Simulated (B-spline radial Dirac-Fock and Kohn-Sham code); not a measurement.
# EELS cross sections of the Bh N4 edge

System: the free bohrium atom, configuration [Rn] 5f14 6d5 7s2 (predicted ground configuration). These are calculated numbers from an atomic code on a B-spline grid; the model is the first Born approximation with generalised oscillator strengths from a Dirac-Hartree-Slater potential (longitudinal and transverse terms; continuum final states only, so no white lines or fine structure). The edge is taken at 1381.1 eV (orbital energy of the model).

The run's input, task.json:

```json
{"items": [{
  "Z": 107,
  "q": 0,
  "cfg": [[1, 0, 2], [2, 0, 2], [2, 1, 6], [3, 0, 2], [3, 1, 6], [3, 2, 10], [4, 0, 2], [4, 1, 6], [4, 2, 10], [4, 3, 14], [5, 0, 2], [5, 1, 6], [5, 2, 10], [5, 3, 14], [6, 0, 2], [6, 1, 6], [6, 2, 5], [7, 0, 2]],
  "A": 270,
  "rrms": 5.9733,
  "do": "eels",
  "beams": [[60, 5], [60, 20], [60, 50], [80, 5], [80, 50], [80, 100], [100, 5], [100, 20], [120, 5], [120, 100], [200, 5], [200, 10], [300, 5], [300, 20]]
}]}
```

Run with: `python xray2_run.py task.json out`

Edge shape dσ/dE in barn per eV:

| E − edge (eV) | 100 kV, 5 mrad | 120 kV, 100 mrad | 300 kV, 20 mrad |
| --- | --- | --- | --- |
| 1 | 0.0718 | 1.12 | 0.454 |
| 3 | 0.0736 | 1.18 | 0.470 |
| 6 | 0.0868 | 1.32 | 0.541 |
| 10 | 0.125 | 1.65 | 0.739 |
| 15 | 0.188 | 2.15 | 1.06 |
| 20 | 0.233 | 2.51 | 1.29 |
| 30 | 0.269 | 2.80 | 1.49 |
| 40 | 0.285 | 2.95 | 1.58 |
| 50 | 0.295 | 3.10 | 1.66 |
| 65 | 0.299 | 3.35 | 1.74 |
| 80 | 0.296 | 3.75 | 1.82 |
| 100 | 0.292 | 4.36 | 1.93 |
| 125 | 0.284 | 4.76 | 1.99 |
| 150 | 0.271 | 4.76 | 1.95 |
| 200 | 0.242 | 4.46 | 1.81 |
| 250 | 0.217 | 4.14 | 1.67 |
| 300 | 0.194 | 3.85 | 1.54 |

For the first setting the maximum lies 65 eV above the edge, a delayed edge: the centrifugal barrier keeps slow electrons of high angular momentum away from the core. The intensity 300 eV above the edge is 65 % of the maximum.
